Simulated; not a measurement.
Starting geometry of a relaxation: [BHN]− (intended: bonds B1–N2, B1–H3), all coordinates scaled by 1.25.

```xyz
3

B     -0.0124    -0.0061    -0.0024
N      1.5566     0.0004     0.0174
H     -1.5443     0.0058    -0.0150
```
Charge -1, spin multiplicity 1.

Question: Describe the outcome of relaxing it with r2SCAN0/def2-TZVPD, restricted as run.

Answer: After 8 energy evaluations the energy has fallen by 70.1 kcal/mol and the intended bonds are there. Against the start: Newly counted as bonds: B1–H3 (1.53 → 1.18 Å). The end point (C∞v): minimum.

Final geometry:
Bonds (Å): B1–N2 1.257, B1–H3 1.185; angles (°): N2–B1–H3 180.0.

Bonds are judged by distance (1.2 times the sum of covalent radii, 1.32 for bridging hydrogen, 1.5 where pieces are held stiffly; atoms across a flat four-ring of two O, N, S or halogen bridges, and doubly bridged s-block atoms, are not joined).
